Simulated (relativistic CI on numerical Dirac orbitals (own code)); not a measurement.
## Ions with 28 electrons, Er⁴⁰⁺ to Fr⁵⁹⁺

Method of calculation: Dirac-Coulomb-Breit CI, separate exchange-only KLI orbitals for each configuration, a model potential for QED, unscaled Slater integrals (own radial code, finite nucleus).

Configurations in the expansion (outside the closed core [Ar]): 3d10, 3d8.4s2, 3d9.4s, 3d9.4p, 3d9.4d, 3d8.4s.4p, 3d9.4f. Levels of other configurations are missing.

Energies above each ion's lowest level, in eV. Levels are followed by their leading LS label, which can pass from one level to another where the coupling changes.

| Ion | 3d10 1S_0 | 3d9.4s 3D_3 | 3d9.4s 1D_2 | 3d9.4s 3D_1 | 3d9.4s 3D_2 | 3d9.4p 3P°_2 | 3d9.4p 3F°_3 |
| --- | --- | --- | --- | --- | --- | --- | --- |
| Er⁴⁰⁺ | 0 | 1231.7 | 1233.3 | 1275.5 | 1276.6 | 1314.4 | 1315.2 |
| Tm⁴¹⁺ | 0 | 1284.7 | 1286.3 | 1331.8 | 1332.9 | 1369.7 | 1370.5 |
| Yb⁴²⁺ | 0 | 1338.5 | 1340.2 | 1389.1 | 1390.2 | 1425.8 | 1426.7 |
| Lu⁴³⁺ | 0 | 1393.2 | 1395 | 1447.5 | 1448.6 | 1482.8 | 1483.7 |
| Hf⁴⁴⁺ | 0 | 1448.8 | 1450.5 | 1506.9 | 1508 | 1540.7 | 1541.6 |
| Ta⁴⁵⁺ | 0 | 1505.1 | 1506.9 | 1567.3 | 1568.4 | 1599.4 | 1600.3 |
| W⁴⁶⁺ | 0 | 1562.2 | 1564 | 1628.7 | 1629.8 | 1658.9 | 1659.8 |
| Re⁴⁷⁺ | 0 | 1620 | 1621.9 | 1691 | 1692.2 | 1719.2 | 1720.1 |
| Os⁴⁸⁺ | 0 | 1678.6 | 1680.5 | 1754.3 | 1755.5 | 1780.2 | 1781.1 |
| Ir⁴⁹⁺ | 0 | 1737.9 | 1739.9 | 1818.6 | 1819.8 | 1841.9 | 1842.9 |
| Pt⁵⁰⁺ | 0 | 1797.8 | 1799.9 | 1883.7 | 1885 | 1904.4 | 1905.3 |
| Au⁵¹⁺ | 0 | 1858.4 | 1860.5 | 1949.8 | 1951 | 1967.5 | 1968.4 |
| Hg⁵²⁺ | 0 | 1919.6 | 1921.8 | 2016.7 | 2018 | 2031.3 | 2032.2 |
| Tl⁵³⁺ | 0 | 1981.4 | 1983.6 | 2084.5 | 2085.8 | 2095.7 | 2096.6 |
| Pb⁵⁴⁺ | 0 | 2043.8 | 2046 | 2153.1 | 2154.4 | 2160.7 | 2161.6 |
| Bi⁵⁵⁺ | 0 | 2106.7 | 2108.9 | 2222.5 | 2223.9 | 2226.2 | 2227.1 |
| At⁵⁷⁺ | 0 | 2233.9 | 2236.2 | 2363.7 | 2365.1 | 2358.8 | 2359.8 |
| Rn⁵⁸⁺ | 0 | 2298.2 | 2300.6 | 2435.5 | 2436.8 | 2425.8 | 2426.8 |
| Fr⁵⁹⁺ | 0 | 2362.8 | 2365.3 | 2507.9 | 2509.3 | 2493.2 | 2494.2 |

The lowest level keeps the configuration 3d10 and J = 0 throughout.

Between Z = 83 and 87 the energy of 3d9.4s 3D_3 follows a local power law Z^2.4. For orientation: electrostatic splittings inside a shell grow about linearly with the screened charge, excitations that change n as its square, and fine structure as its fourth power; written in Z itself the exponents are larger, since the screened charge grows faster in proportion.

Cost: 19 timed runs behind this took 0.31 to 0.34 s of wall time each (median 0.32 s), on one thread (processor not recorded).
